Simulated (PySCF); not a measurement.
Radial density of Bh⁹⁴⁺ (bohrium, charge +94)

M06, [Ne] 3s2 3p1, 2P determinant. All numbers are calculated (PySCF 2.14, the spin-free X2C one-electron Hamiltonian (Gaussian nucleus), in an uncontracted even-tempered set (16 s from 39 bohr⁻², ratio 2.5; 13 p from 51 bohr⁻², ratio 2.5; 4 d from 190 bohr⁻², ratio 2.7; 4 f from 280 bohr⁻², ratio 2.7)).

```
r (bohr)  4πr²ρ (e/bohr)  4πr²(ρα − ρβ)
  0.0136           124.6         2.7722
  0.0229           161.0         4.5540
  0.0385           177.1         1.7634
  0.0648           71.78         1.9556
   0.109           37.60        10.7203
   0.183           5.427         2.1862
   0.309         0.03751         0.0170
```

Densities and radii are taken from the X2C orbitals without a picture-change correction, which distorts them close to the nucleus.

Spin-orbit coupling, absent here, splits the open shell strongly.
